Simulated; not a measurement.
Mg4+, configuration [He] 2s2 2p3.5 3s0.5 (fractional occupations, a model configuration). All-electron calculation, Dirac Kohn-Sham, SOGGA, spin-unpolarised, spherical densities, point nucleus; open shells fill j = l - 1/2 first. Program: a radial shooting solver on a logarithmic mesh with Libxc functionals.

Radial electron density D(r) = 4 pi r^2 rho(r):

```
   r/bohr * D(r) (the largest magnitude, 13.4, reaches the edge; | marks zero)
 0.005934 | *
 0.006637 | *
 0.007483 |  *
  0.00837 |  *
 0.009437 |   *
  0.01064 |    *
   0.0119 |     *
  0.01342 |       *
  0.01501 |        *
  0.01692 |          *
  0.01893 |            *
  0.02134 |               *
  0.02406 |                  *
  0.02691 |                     *
  0.03035 |                         *
  0.03394 |                            *
  0.03827 |                                 *
   0.0428 |                                     *
  0.04826 |                                         *
  0.05441 |                                             *
  0.06086 |                                                 *
  0.06862 |                                                    *
  0.07676 |                                                     *
  0.08654 |                                                      *
   0.0968 |                                                     *
   0.1091 |                                                   *
   0.1231 |                                               *
   0.1376 |                                           *
   0.1552 |                                      *
   0.1736 |                                 *
   0.1957 |                             *
   0.2189 |                           *
   0.2468 |                         *
   0.2783 |                          *
   0.3113 |                            *
   0.3509 |                               *
   0.3925 |                                  *
   0.4426 |                                   *
    0.495 |                                    *
   0.5582 |                                  *
   0.6293 |                              *
   0.7039 |                         *
   0.7936 |                   *
   0.8877 |              *
    1.001 |         *
    1.119 |     *
    1.262 |   *
    1.423 |  *
    1.592 | *
    1.795 | *
    2.007 |*
    2.263 |*
    2.532 |*
    2.854 *
    3.218 *
      3.6 *
    4.059 *
     4.54 *
    5.119 *
```

D(r) has 2 maxima, at r = 0.0859, 0.476 bohr, and minima at 0.251 bohr, inside which lie 2.22 electrons.

Time and hardware: the calculation behind this took 0.07 s on one thread (processor not recorded).
